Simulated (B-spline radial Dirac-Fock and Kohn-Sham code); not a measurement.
# The L2-M23M23 Auger spectrum of Db

System: neutral dubnium, [Rn] 5f14 6d4 7s1 (not the ground configuration).

Level of theory: Dirac-Fock energy differences between relaxed states, corrected for Breit and QED terms; an atomic code on a B-spline grid. The two-hole levels come from diagonalising the Coulomb interaction among the jj configurations; intensities are independent-particle Coulomb rates. Kinetic energies are from the vacuum level. No correlation. Open outer shells are spectators and are not coupled to the holes.

```csv
kinetic energy (eV),J,leading jj holes (weight),leading LS term (weight),intensity (%)
14757.3,0,M2M2 (1.00),³P0 (0.66),32.1
16572.0,2,M2M3 (1.00),¹D2 (0.67),45.8
16585.9,1,M2M3 (1.00),³P1 (1.00),21.3
18353.9,0,M3M3 (1.00),¹S0 (0.66),0.4
18382.8,2,M3M3 (1.00),³P2 (0.67),0.4
```

The strongest line, by its leading LS label ¹D2, lies at 16572.0 eV. The mean weight of the leading component is 1.00 in jj and 0.73 in LS coupling, so jj labels describe these levels better.

Values without a named source are computed, but for edge energies of neutral atoms, which are taken from tables.
